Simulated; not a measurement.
Reactions of `CC[N](C)[GaH][Cl]`.

Program: an electronic-structure code. Geometries: PBE0-D4/def2-TZVP. ΔE: electronic, gas phase. CCSD(T)/CBS adds triple-zeta CCSD(T) − MP2 to the extrapolated MP2 energy (def2 sets, frozen cores). This one scheme is used for every species. Functionals use def2-TZVPP. For Ga outer-core shells are correlated without core-valence functions, which leaves a few kJ/mol of doubt a bond. Scalar relativity is left out up to krypton. One conformer a species, not always the lowest.

| reaction | ωB97X-V (kJ/mol) | B2PLYP (kJ/mol) | PBE0-D4 (kJ/mol) |
| --- | --- | --- | --- |
| `CC[N](C)[GaH][Cl]` + `[AlH2][CH2][SiH3]` → `[SiH3][CH2][GaH][Cl]` + `CC[N](C)[AlH2]` | -37 | -37 | -37 |
| `CC[N](C)[GaH][Cl]` + HCl → `[Cl][GaH][Cl]` + ethylmethylamine | -74 | -73 | -73 |
| `CC[N](C)[GaH][Cl]` + CH₄ → `[CH3][GaH][Cl]` + ethylmethylamine | 57 | 59 | 55 |
| `CC[N](C)[GaH][Cl]` + `NC[NH][AlH2]` → `NC[NH][GaH][Cl]` + `CC[N](C)[AlH2]` | 3 | 4 | 2 |
| `CC[N](C)[GaH][Cl]` + `C#[C][AlH2]` → `C#[C][GaH][Cl]` + `CC[N](C)[AlH2]` | -17 | -16 | -17 |

Q: Give the CCSD(T)/CBS values in the same order. (Best estimate.)

A: The calculation gave: -36, -62, 63, 5, -12 kJ/mol.

Largest T1 diagnostic: 0.013, for `C#[C][GaH][Cl]`.

Wall-clock times of runs on species here: PBE0-D4/def2-TZVP vibrational analysis (11 runs), 1.5 s to 3.2 min each. They ran on 2 to 4 threads of various Arm Neoverse and Intel Xeon processors (where recorded). Some shared hosts; development build.
